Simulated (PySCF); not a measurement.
# Shifts of the heteroatoms

Structure with atom numbers: `[CH3:1][O:2][C:3](=[O:4])[c:5]1[cH:6][p:7][c:8]([Cl:9])[o:10]1`. Each H is labelled by its parent atom.

- σ from GIAO-PBE0/pcSseg-1
- geometry from GFN2-xTB
- program: PySCF
- a single conformation, no solvent, non-relativistic Hamiltonian, averaged over atoms made equivalent by symmetry, fast rotation or ring inversion

Q: Where does ³¹P resonate?

A: 
```json
{"atoms": "P7", "environment": "phosphorus bonded to 2 C, in a 5-membered ring", "σ (ppm)": "191.6", "δ (ppm)": "111.3"}
```

Shieldings were converted by a linear fit to measured shifts: ³¹P: δ = 270.09 − 0.828σ (rms 18.1 ppm, 64 shifts vs H3PO4, solution or neat liquid). A few per cent of atoms miss by over 2 rms, more outside the fitted compound classes.

On a 400 MHz spectrometer ³¹P resonates near 161.9 MHz, so 1 ppm is 161.9 Hz.

Q: Predict the ¹⁷O NMR data.

A: 
```csv
atoms,environment,σ (ppm),δ (ppm)
O4,ester carbonyl oxygen,-73.2,333.4
O10,aromatic ring oxygen,-31.1,295.0
O2,ester alkoxy oxygen,152.6,127.7
```

Shieldings were converted by a linear fit to measured shifts: ¹⁷O: δ = 266.70 − 0.911σ (rms 10.7 ppm, 155 shifts, 12.2 ppm with the 3 outliers that the fit left out vs liquid water, solution or neat liquid). Occasional misses reach two or three times the rms, and more in compound classes unlike the fitted ones.

On a 400 MHz spectrometer ¹⁷O resonates near 54.2 MHz, so 1 ppm is 54.2 Hz.

The PBE0/pcSseg-1 NMR shielding run behind this (14 atoms in its input) took 31 s of wall time on one thread of AMD EPYC 7B13, with a peak memory of 0.91 GiB. The host was shared, so the time is rough.
